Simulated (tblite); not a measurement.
Compound: C6H9ClOSi2.
Cartesian coordinates in Å at the GFN2-xTB level; atoms count from 1:
```
atom  x, y, z in Å
C1     3.930   -0.305   -0.766
C2     2.807   -1.212   -0.310
O3     2.927   -2.412   -0.184
C4     1.595   -0.518   -0.036
C5     0.544    0.044    0.178
C6    -0.679    0.671    0.468
Si7   -1.449    0.517    2.215
C8    -1.940   -0.230    0.552
Si9   -3.422    0.238   -0.515
Cl10  -3.794    2.208   -0.233
H11    4.252    0.308    0.075
H12    4.768   -0.902   -1.116
H13    3.583    0.357   -1.556
H14   -0.813    1.623   -0.035
H15   -0.756   -0.337    3.159
H16   -2.135    1.699    2.699
H17   -1.686   -1.282    0.455
H18   -4.601   -0.512   -0.091
H19   -3.142    0.053   -1.937
```

Computed with GFN2-xTB (tblite): harmonic, unscaled wavenumbers at the GFN2-xTB geometry, gas phase. Against measured fundamentals such values can be off by several per cent, at times by over 20. Modes of hydrogen on silicon can be 10 to 20 % off. One conformer, not necessarily the lowest.

Harmonic wavenumbers (cm⁻¹): 25.2, 34.4, 45.2, 64.3, 84.6, 90.7, 130.8, 141.3, 193.3, 266.5, 351.3, 366.8, 416.9, 434.7, 464.1, 474.8, 489.9, 527.5, 557.1, 557.7, 567.6, 619.7, 672.8, 707.0, 717.4, 739.5, 776.6, 808.3, 922.9, 945.7, 974.7, 987.7, 1058.9, 1099.0, 1150.2, 1230.8, 1338.3, 1365.2, 1454.6, 1458.0, 1711.0, 2258.4, 2281.2, 2288.4, 2380.0, 2389.4, 3004.1, 3010.8, 3016.3, 3032.6, 3052.7.

A = 1747, B = 302.2, C = 291.3 MHz; mass 187.988 u (most abundant isotopes); point group C1, symmetry number 1.

Problem. Zero-point energy?

Solution. Half the sum of the wavenumbers: 26868 cm⁻¹ = 76.82 kcal/mol.

Problem. Entropy at 200 K, 1 bar (ideal gas, RRHO, classical rotation)?

Solution. Translation 39.64, rotation 30.82, vibration 34.66: S = 105.1 cal/(mol K).

Problem. And Cp and H(200 K) − H(0)?

Solution. Cp = 38.43 cal/(mol K), of which vibrations give 30.49 (their classical limit is 51 R = 101.3); H(200 K) − H(0) = 4.95 kcal/mol without the zero-point energy, 3.36 from vibrations.

Problem. Which modes carry the vibrational entropy at 200 K?

Solution. 25.2 cm⁻¹: 5.38; 34.4 cm⁻¹: 4.77; 45.2 cm⁻¹: 4.23; 64.3 cm⁻¹: 3.54; 84.6 cm⁻¹: 3.00; 90.7 cm⁻¹: 2.87 cal/(mol K); the other 45 give 10.87 together.

Problem. What must be added to the electronic energy to get the Gibbs energy at 200 K and 1 bar?

Solution. ZPE + [H(200 K) − H(0)] − T·S = 76.82 + 4.95 − 21.02 = 60.75 kcal/mol.

Hindered rotation and anharmonicity are outside this model. Other conformers, if any are populated, would add a mixing term that is left out. The structure is chiral; the term R ln 2 for an equal mix with its mirror image is left out.

The GFN2-xTB harmonic vibrations run behind this (19 atoms in its input) needed 2 s on one thread of Arm Neoverse N1. The host was shared with other jobs.
